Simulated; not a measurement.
Reactions of C$_{2}$H$_{7}$Cl$_{2}$NSi$_{2}$ (`C=CN([SiH2]Cl)[SiH2]Cl`).

Gas-phase electronic energies from the program, PBE0-D4/def2-TZVP geometries. CBS: MP2 limit from def2 TZ/QZ plus the TZ coupled-cluster correction, frozen cores. This one scheme is used for every species, atoms too. Open shells (•) are unrestricted, without spin–orbit coupling. Spin–orbit coupling would lower the free atoms: a little for C, Cl, Si. Bonds to Ge are less sure, by a few kJ/mol each and by 10 to 20 or more in all where they break to atoms, as the def2 sets lack core-valence functions. Scalar relativity is left out up to krypton. Each species was taken in one conformer, which may not be the lowest.

| reaction | CCSD(T)/CBS(def2) (eV) |
| --- | --- |
| `C=CN([SiH2]Cl)[SiH2]Cl` + `CN([SiH3])[SiH2]Cl` → `CN([SiH2]Cl)[SiH2]Cl` + `C=CN([SiH3])[SiH2]Cl` | ? |
| `C=CN([SiH2]Cl)[SiH2]Cl` + HCl → `Cl[SiH2]Cl` + `C=CN[SiH2]Cl` | -0.38 |
| `C=CN([SiH2]Cl)[SiH2]Cl` + `BN` → `BN[SiH2]Cl` + `C=CN[SiH2]Cl` | 0.08 |
| `C=CN([SiH2]Cl)[SiH2]Cl` + `C=C[NH][GeH3]` → `C=C[N]([GeH3])[SiH2]Cl` + `C=CN[SiH2]Cl` | -0.17 |
| `C=CN([SiH2]Cl)[SiH2]Cl` + `CSS` → `SS[SiH2]Cl` + `C=CN(C)[SiH2]Cl` | 0.21 |
| `C=CN([SiH2]Cl)[SiH2]Cl` + `[SiH3]S` → `[SiH3]S[SiH2]Cl` + `C=CN[SiH2]Cl` | ? |
| `C=CN([SiH2]Cl)[SiH2]Cl` + `N[SiH2]F` → `F[SiH2]N[SiH2]Cl` + `C=CN[SiH2]Cl` | -0.08 |
| `C=CN([SiH2]Cl)[SiH2]Cl` + H₂ → `C=CN([SiH3])[SiH2]Cl` + HCl | 0.99 |
| `C=CN([SiH2]Cl)[SiH2]Cl` + `C=CNC` → `C=CN(C)[SiH2]Cl` + `C=CN[SiH2]Cl` | ? |
| `C=CN([SiH2]Cl)[SiH2]Cl` → 2 C• + 2 Cl• + 7 H• + N• + 2 Si• | 52.83 |

Task: Fill in the missing values. (Best estimate.)

Result: The calculation gave: `C=CN([SiH2]Cl)[SiH2]Cl` + `CN([SiH3])[SiH2]Cl` → `CN([SiH2]Cl)[SiH2]Cl` + `C=CN([SiH3])[SiH2]Cl`: +0.05 eV; `C=CN([SiH2]Cl)[SiH2]Cl` + `[SiH3]S` → `[SiH3]S[SiH2]Cl` + `C=CN[SiH2]Cl`: -0.11 eV; `C=CN([SiH2]Cl)[SiH2]Cl` + `C=CNC` → `C=CN(C)[SiH2]Cl` + `C=CN[SiH2]Cl`: -0.17 eV.

Largest T1 diagnostic: 0.012, for `BN`.

Wall times of runs on species here (2 to 14 atoms): PBE0-D4/def2-TZVP relaxation (20 runs), 0.15 to 63 s each on 2 to 4 threads, plus one NVIDIA H100 GPU for 5 of the runs; PBE0-D4/def2-TZVP vibrational analysis (16 runs), 0.15 s to 2.2 min each on 2 to 4 threads, plus one NVIDIA H100 GPU for 2 of the runs. They ran on various AMD EPYC, Arm Neoverse and Intel Xeon processors (where recorded). Some hosts and some GPUs were shared, and the program was a development build.
